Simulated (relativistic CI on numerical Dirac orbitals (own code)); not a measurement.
# Electric-dipole transitions in Pa83+

Computed by Dirac-Coulomb-Breit CI, separate exchange-only KLI orbitals for each configuration, model QED, unscaled Slater integrals (own radial code, finite nucleus).

Configuration list (outside the closed core 1s2): 2s2.2p4, 2s.2p5, 2p6, 2s2.2p3.3s, 2s2.2p3.3p, 2p5.3s, 2s2.2p3.3d, 2p5.3p, 2p5.3d, 2s.2p4.3s, 2s.2p4.3p, 2s.2p4.3d, 2s2.2p3.4s, 2s2.2p3.4p, 2s2.2p3.4d, 2s2.2p3.4f. Levels of other configurations are missing.

```tsv
λ vac (Å)	Lower	Upper	A (s⁻¹)	gf	Branching (%)
0.6382	2s2.2p4 3P_2 [1]	2s2.2p3.4d 3D°_3 [129]	2.00e+15	8.53e-01	85.1
0.6793	2s2.2p4 1D_2 [4]	2s2.2p3.3d 3F°_3 [168]	3.47e+15	1.68e+00	99.7
0.6810	2s2.2p4 3P_2 [1]	2s2.2p3.3d 3P°_1 [68]	4.46e+15	9.30e-01	85.4
0.6813	2s2.2p4 3P_2 [1]	2s2.2p3.3d 3D°_2 [67]	4.30e+15	1.50e+00	95.7
0.6814	2s2.2p4 1S_0 [2]	2s2.2p3.3d 3D°_1 [70]	4.52e+15	9.45e-01	96.3
0.6815	2s2.2p4 3P_2 [1]	2s2.2p3.3d 3F°_3 [66]	3.91e+15	1.90e+00	96.1
0.6819	2s.2p5 3P°_2 [5]	2s.2p4.3d 3D_2 [200]	4.15e+15	1.45e+00	93.1
0.6821	2s.2p5 3P°_2 [5]	2s.2p4.3d 3F_3 [198]	3.03e+15	1.48e+00	96.4
0.8395	2s2.2p4 3P_1 [3]	2s2.2p3.3d 3P°_2 [83]	2.17e+15	1.15e+00	87.5
0.8402	2s2.2p4 1D_2 [4]	2s2.2p3.3d 3F°_3 [85]	2.53e+15	1.87e+00	100.0
0.8405	2s2.2p4 3P_0 [7]	2s2.2p3.3d 3D°_1 [177]	7.12e+15	2.26e+00	99.9
0.8410	2s.2p5 3P°_2 [5]	2s.2p4.3d 3D_3 [115]	3.19e+15	2.37e+00	96.0
0.8423	2s2.2p4 3P_1 [3]	2s2.2p3.3d 3S°_1 [78]	3.27e+15	1.04e+00	68.9
0.8429	2s2.2p4 1D_2 [4]	2s2.2p3.3d 1D°_2 [80]	4.56e+15	2.43e+00	96.7
0.8430	2s2.2p4 3P_1 [3]	2s2.2p3.3d 3D°_2 [77]	4.25e+15	2.27e+00	93.8
0.8431	2s2.2p4 1D_2 [4]	2s2.2p3.3d 1F°_3 [79]	4.05e+15	3.02e+00	99.5
0.8433	2s2.2p4 3P_2 [1]	2s2.2p3.3d 3D°_3 [25]	5.55e+15	4.14e+00	100.0
0.8444	2s2.2p4 3P_2 [1]	2s2.2p3.3d 3D°_2 [24]	2.46e+15	1.32e+00	99.9
0.8456	2s.2p5 1P°_1 [6]	2s.2p4.3d 1D_2 [118]	5.70e+15	3.05e+00	93.6
0.8467	2s.2p5 1P°_1 [6]	2s.2p4.3d 1P_1 [117]	3.77e+15	1.22e+00	95.6
0.8468	2s.2p5 3P°_2 [5]	2s.2p4.3d 3P_2 [112]	4.52e+15	2.43e+00	92.5
0.8471	2s2.2p4 1S_0 [2]	2s2.2p3.3d 3D°_1 [26]	3.44e+15	1.11e+00	91.4
0.8477	2s.2p5 3P°_2 [5]	2s.2p4.3d 3D_3 [110]	3.23e+15	2.43e+00	97.9
2.4066	2s2.2p3.3p 3D_3 [15]	2s2.2p3.4d 3F°_4 [127]	3.47e+14	2.71e+00	99.1
2.4648	2s2.2p3.3d 3D°_2 [19]	2s2.2p3.4f 3F_3 [131]	5.67e+14	3.62e+00	74.2
2.4684	2s2.2p3.3d 3F°_3 [20]	2s2.2p3.4f 3G_4 [132]	6.82e+14	5.61e+00	91.7
2.5662	2s2.2p3.3d 3F°_4 [23]	2s2.2p3.4f 3G_5 [136]	7.05e+14	7.66e+00	99.6
2.5740	2s2.2p3.3d 3D°_2 [24]	2s2.2p3.4f 3F_3 [137]	5.90e+14	4.10e+00	78.0
2.5850	2s2.2p3.3d 3D°_3 [25]	2s2.2p3.4f 3F_4 [135]	6.37e+14	5.75e+00	85.1
2.5916	2s2.2p3.3d 3D°_1 [26]	2s2.2p3.4f 1D_2 [138]	5.76e+14	2.90e+00	77.1
```

Terms are leading LS components. Brackets give the number of a level in order of energy, since labels repeat. The list gives strong lines, with weight on those to low levels, without lines whose two gauges differ by over a factor of 2.5, among the lowest 200 of 342 levels, so that lines to higher ones, which can be the strongest, are missing. Levels whose partners in the same complex of configurations lie outside the list can be far off, and so can their lines. Rates are taken at the computed energies, electric ones in the length gauge.

At this charge energies of transitions that change n are usually good to better than 1 %, and those within a shell (Δn = 0) to a few per cent.

LS names give the leading component of a level, which can be under half, so a name can repeat, a term be missing and a line seem to break the LS rules.

Run time: the run behind this took 0.6 s on one thread (processor not recorded).
